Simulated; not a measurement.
The hassium ion Hs3+, 105 electrons, occupied as [Rn] 5f14 6d3 7s1 7d1 (not the ground configuration).

All-electron calculation, scalar-relativistic Kohn-Sham, PBE, spin-unpolarised, spherical densities, point nucleus. Program: a radial shooting solver on a logarithmic mesh with Libxc functionals.

Energy parts (Ry):
total: -85244.0169
kinetic: 110941.9197
electron-nucleus: -225297.6931
Hartree: 30384.4849
exchange-correlation: -1272.7285

Orbitals (lengths in bohr, moments of r in powers of bohr):
orbital,occ.,eigenvalue (Ry),<r^2>,<1/r>
1s,2,-12877.01,0.0001580,173.9
2s,2,-2577.515,0.002312,40.92
2p,6,-1974.277,0.002341,29.84
3s,2,-685.0558,0.01500,14.66
3p,6,-523.5093,0.01764,11.65
3d,10,-420.1551,0.01498,10.55
4s,2,-193.2340,0.06728,6.402
4p,6,-141.0088,0.08398,5.268
4d,10,-101.6356,0.09056,4.727
4f,14,-63.95767,0.08288,4.376
5s,2,-50.04537,0.2640,3.007
5p,6,-32.92231,0.3521,2.477
5d,10,-18.87245,0.4595,2.104
6s,2,-10.57955,1.153,1.332
6p,6,-6.21779,1.802,1.027
5f,14,-5.98231,0.7457,1.632
6d,3,-2.87028,3.464,0.7263
7s,1,-2.74538,5.882,0.5556
7p,0,-1.82064,9.975,0.4209
7d,1,-1.08259,20.19,0.2967
6f,0,-0.96804,15.19,0.3331

The highest occupied level is 7d at -14.729 eV. The configuration is held as typed, so some empty levels lie below it. The density falls to 0.001 e/bohr^3 at r = 4.77 bohr.

Time and hardware: the calculation behind this took 0.32 s of wall time on one thread (processor not recorded).
